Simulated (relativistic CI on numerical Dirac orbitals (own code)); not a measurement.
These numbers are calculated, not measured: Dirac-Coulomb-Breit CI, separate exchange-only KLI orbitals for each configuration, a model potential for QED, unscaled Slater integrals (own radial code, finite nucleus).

The strongest absorption lines from the ground level of an ion, among the configurations computed and to levels below about 505 eV (vacuum wavelength in Å, gf): 32.837 (0.59), 33.344 (2.3), 46.099 (4.3), 46.114 (3), 46.146 (6.8), 57.003 (1.2), 74.252 (5.6), 75.649 (2.8).

**Question.** Which ion is it?
A. Md XXXV
B. Bh XLI
C. Cf XXXII
D. Rf XXXVIII

**Answer.** A. Md XXXV has 67 electrons and the ground level 4f¹⁴5s²5p⁵ ²P°3/2; the strongest line goes to 4f¹⁴5s²5p⁴5d ²D5/2. The pattern of lines fixes the number of electrons, and along that sequence the line energies rise steadily with the charge (about as its square where n changes within one kind of shell, about linearly where n is kept but much faster in heavy ions where fine structure, which grows about as Z⁴, sets the gap, and irregularly where shells cross), which fixes Z. Configurations outside the model, such as inner-shell arrays, can give stronger lines. At this charge energies of transitions that change n are usually good to better than 1 %, and those within a shell (Δn = 0) to a few per cent.

LS names give the leading component of a level, which can be under half, so a name can repeat, a term be missing and a line seem to break the LS rules.

The run behind this needed 1.8 s of wall time on one thread of Arm Neoverse N1. The host was shared, so the time is rough.
